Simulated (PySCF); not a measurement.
## `F[C@H]1C=C[C@@H]2C[C@@]21Cl`, C6H6ClF

Geometry:
| atom | x (Å) | y (Å) | z (Å) |
| --- | --- | --- | --- |
| F1 | 1.966 | 0.945 | 1.183 |
| C2 | 1.036 | 0.802 | 0.176 |
| C3 | 1.330 | -0.421 | -0.653 |
| C4 | 0.352 | -1.317 | -0.590 |
| C5 | -0.784 | -0.837 | 0.224 |
| C6 | -1.447 | 0.420 | -0.298 |
| C7 | -0.362 | 0.525 | 0.724 |
| Cl8 | -0.733 | 1.114 | 2.326 |
| H9 | 1.079 | 1.737 | -0.398 |
| H10 | 2.262 | -0.514 | -1.179 |
| H11 | 0.347 | -2.279 | -1.071 |
| H12 | -1.361 | -1.532 | 0.813 |
| H13 | -2.454 | 0.625 | 0.030 |
| H14 | -1.231 | 0.734 | -1.309 |

Computed with PySCF, TDDFT B3LYP/def2-SVPD circular dichroism and optical rotation, one conformer, gas phase. Geometry: GFN2-xTB.

States above about 7.3 eV (minus the energy of the highest occupied orbital) lie near or above the ionisation threshold and depend on the basis.

Stereocentres: C2 S, C5 S, C7 R.

Problem. Give the optical rotatory dispersion at 633, 589.3, 546, 436, 405, 365, 355 nm.

Solution. [α] in deg dm⁻¹ (g/mL)⁻¹:
```csv
λ (nm),origin-invariant length gauge,modified velocity gauge,length gauge (centre of mass),isotropic polarisability (au)
633,+12.9,+26.8,+13.3,80.1
589.3,+14.7,+31.0,+15.2,80.4
546,+16.8,+36.2,+17.3,80.8
436,+23.1,+56.5,+23.5,82.4
405,+24.0,+64.6,+24.4,83.1
365,+21.4,+75.8,+21.3,84.4
355,+19.1,+78.2,+18.9,84.8
```

Problem. And for the mirror image at 589.3 nm?

Solution. -14.7 deg dm⁻¹ (g/mL)⁻¹ (origin-invariant length gauge): the same size and the opposite sign.

Problem. What is the molar rotation [Φ] = [α]·M/100 of the geometry above at 589.3 nm?

Solution. With M = 132.56 g/mol, +19.5 deg cm² dmol⁻¹ (origin-invariant length gauge).

The first excitation lies at 5.65 eV (219 nm) with R = -8.9 × 10⁻⁴⁰ esu² cm² (velocity form).

Timing: the PySCF run behind this (14 atoms in its input) took 1.8 min of wall time on one thread of Arm Neoverse V1, with a peak memory of 0.94 GiB. The host was shared, so the time is rough.
